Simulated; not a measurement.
Isolated molecules relaxed with PBE0-D4/def2-TZVP; ΔE leaves out vibrations. CCSD(T)/CBS adds triple-zeta CCSD(T) − MP2 to the extrapolated MP2 energy (def2 sets, frozen cores). DFT in def2-TZVPP. For Mg outer-core shells are correlated without core-valence functions, which leaves a few kJ/mol of doubt a bond. Each species was taken in one conformer, which may not be the lowest.

Consider the cleavage of the Si–Si bond: `C[Si]([SiH3])(Cl)Cl` + `[OH][Mg][OH]` → `[OH][Mg][O][SiH3]` + `C[SiH](Cl)Cl`.

| level | ΔE (kJ/mol) | difference from CCSD(T)/CBS |
| --- | --- | --- |
| BLYP-D4 | -109.6 | 14.9 |
| PBE0-D4 | -104.5 | 20.0 |
| r2SCAN0-D4 | -121.2 | 3.3 |
| CAM-B3LYP-D4 | -125.9 | -1.4 |
| B2PLYP | -129.3 | -4.8 |
| PBE-QIDH | -122.0 | 2.5 |
| revPBE | -100.4 | 24.1 |
| r2SCANh | -120.6 | 3.9 |
| BHLYP | -138.6 | -14.1 |
| CAM-B3LYP | -131.6 | -7.1 |
| HF/def2-SVP | -149.1 | -24.6 |
| MP2/def2-TZVPP | -130.1 | -5.6 |
| CCSD(T)/def2-TZVPP | -126.0 | -1.5 |
| HF/def2-QZVPP | -159.1 | -34.6 |
| HF/CBS(def2) | -159.5 | -35.0 |
| MP2/CBS(def2) | -128.5 | -4.0 |
| CCSD(T)/CBS | -124.5 | 0 |

Largest T1 diagnostic among the species: 0.011.

Leaving LDA and LC-ωPBE aside and taking each functional with its dispersion term where it has one, the values, not all of them listed here, spread over 36.0 kJ/mol, from BHLYP-D4 to revPBE-D4. In def2-TZVPP, CCSD(T) changes the Hartree–Fock value by +30.2 kJ/mol (the triples alone add +4.4 kJ/mol) and MP2 changes it by +26.1 kJ/mol. From r2SCAN to r2SCAN0 (25 % exact exchange), in def2-TZVPP and without D4, ΔE moves by −4.3 kJ/mol.

CCSD(T)/CBS has its own doubt, a few kJ/mol and more with outer-core shells, so smaller differences from it don't rank the levels.

Wall-clock times of runs on species here (5 to 11 atoms): LC-wPBE/def2-TZVPP single point (2 runs), 0.65 to 1.6 s each on 4 threads; PBE0-D4/def2-TZVPP single point (4 runs), 0.6 to 4.7 s each on 2 to 4 threads; r2SCAN0-D4/def2-TZVPP single point (4 runs), 1.2 to 7.5 s each on 2 to 4 threads; CCSD(T)/def2-QZVPP single point, 85 s on 4 threads. The processor was Arm Neoverse V1 (where recorded). Some hosts were shared with other jobs. The program was a development build.
